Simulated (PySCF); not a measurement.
Isomers of C4H13NOSi2, one GFN2-xTB conformer each. Single-point energies are computed at PBE0/pcSseg-1 (PySCF, gas phase, no added dispersion term), electronic only.

```json
{"SMILES": "CN(C)[Si@H]1CC[SiH2]O1", "GFN2-xTB relative energy (kcal/mol)": "0.6"}
{"SMILES": "CN[SiH2]C(=O)CC[SiH3]", "GFN2-xTB relative energy (kcal/mol)": "74.8"}
{"SMILES": "CN[Si@H]1C[Si@H](OC)C1", "GFN2-xTB relative energy (kcal/mol)": "60.9"}
{"SMILES": "[SiH3]O[SiH2]NCC1CC1", "GFN2-xTB relative energy (kcal/mol)": "0.0"}
{"SMILES": "C=C(C)[Si@@H](O)[SiH2]NC", "GFN2-xTB relative energy (kcal/mol)": "60.4"}
```

Conformers: `[CH3:1][N:2]([CH3:3])[Si@H:4]1[CH2:5][CH2:6][SiH2:7][O:8]1` with C1–N2–Si4–C5 -147°, N2–Si4–C5–C6 95°, Si4–C5–C6–Si7 25°, C5–C6–Si7–O8 -23°, C6–Si7–O8–Si4 10°; `[CH3:1][NH:2][SiH2:3][C:4](=[O:5])[CH2:6][CH2:7][SiH3:8]` with C1–N2–Si3–C4 176°, N2–Si3–C4–O5 -13°, Si3–C4–C6–C7 161°, C4–C6–C7–Si8 41°; `[CH3:1][NH:2][Si@H:3]1[CH2:4][Si@H:5]([O:6][CH3:7])[CH2:8]1` with C1–N2–Si3–C4 73°, C4–Si5–O6–C7 -170°; `[SiH3:1][O:2][SiH2:3][NH:4][CH2:5][CH:6]1[CH2:7][CH2:8]1` with Si1–O2–Si3–N4 157°, O2–Si3–N4–C5 179°, Si3–N4–C5–C6 146°, N4–C5–C6–C7 89°; `[CH2:1]=[C:2]([CH3:3])[Si@@H:4]([OH:5])[SiH2:6][NH:7][CH3:8]` with C1–C2–Si4–O5 -9°, C2–Si4–O5–H 67°, C2–Si4–Si6–N7 -32°, Si4–Si6–N7–C8 177°.

Task: What does PBE0/pcSseg-1 give for the same structures?

Result: 
| SMILES | PBE0/pcSseg-1 E (Eh) | PBE0/pcSseg-1 (kcal/mol) | GFN2-xTB (kcal/mol) | point group |
| --- | --- | --- | --- | --- |
| CN(C)[Si@H]1CC[SiH2]O1 | -868.67047 | 0.0 | 0.6 | C1 |
| CN[Si@H]1C[Si@H](OC)C1 | -868.62938 | 25.8 | 60.9 | C1 |
| [SiH3]O[SiH2]NCC1CC1 | -868.62638 | 27.7 | 0.0 | C1 |
| C=C(C)[Si@@H](O)[SiH2]NC | -868.59994 | 44.3 | 60.4 | C1 |
| CN[SiH2]C(=O)CC[SiH3] | -868.56452 | 66.5 | 74.8 | C1 |

GFN2-xTB puts [SiH3]O[SiH2]NCC1CC1 lowest instead; measured from each level's own lowest isomer, the values differ by up to 35.1 kcal/mol (CN[Si@H]1C[Si@H](OC)C1: 60.9 against 25.8). As drawn, the lowest has an Si–O bond, which the highest lacks; the highest has a C=O bond and an N–H bond, which the lowest lacks. Neighbours under 2.5 kcal/mol apart (CN[Si@H]1C[Si@H](OC)C1 and [SiH3]O[SiH2]NCC1CC1) can change places with a better method, another conformer or zero-point energy.

Task: Which frontier levels, dipoles and rotational constants go with these structures?

Result: 
```tsv
SMILES	HOMO (eV, PBE0/pcSseg-1)	LUMO (eV)	dipole (D)	A, B, C (MHz)
CN(C)[Si@H]1CC[SiH2]O1	-6.35	0.67	1.64	2576, 1013, 847.2
CN[Si@H]1C[Si@H](OC)C1	-6.61	0.69	1.33	4327, 663.9, 634.6
[SiH3]O[SiH2]NCC1CC1	-6.67	0.37	0.76	4485, 451.7, 423.7
C=C(C)[Si@@H](O)[SiH2]NC	-6.66	-0.32	2.50	1715, 893.0, 722.3
CN[SiH2]C(=O)CC[SiH3]	-6.85	-1.38	3.22	3430, 616.0, 537.7
```

Cost: 5 timed runs behind this (PBE0/pcSseg-1 NMR shielding; inputs of 21 atoms) took 53 s to 2.7 min of wall time each (median 70 s), on one thread of various Arm Neoverse and Intel Xeon processors (where recorded). Some hosts were shared, so the times are rough.
